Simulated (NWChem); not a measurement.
```
                SMILES  formula       geometry optimised at
-  -------------------  -------  --------------------------
A  C([C@H](C)[SiH3])#N  C3H7NSi  B3LYP/6-31G* (spherical d)
B           C1=CC=CB1O   C4H5BO               PBE0/def2-SVP
C       C=C/C=N/[SiH3]  C3H7NSi  B3LYP/6-31G* (spherical d)
D        [SiH3]C1=NCC1  C3H7NSi  B3LYP/6-31G* (spherical d)
```

**Question.** Rank by dipole moment, lowest first, as NWChem gives it at B3LYP/def2-TZVP. Flexible species stand in one conformer each, which need not be the lowest.

**Answer.** B (1.38 D), C (1.67 D), D (2.20 D), A (4.07 D)
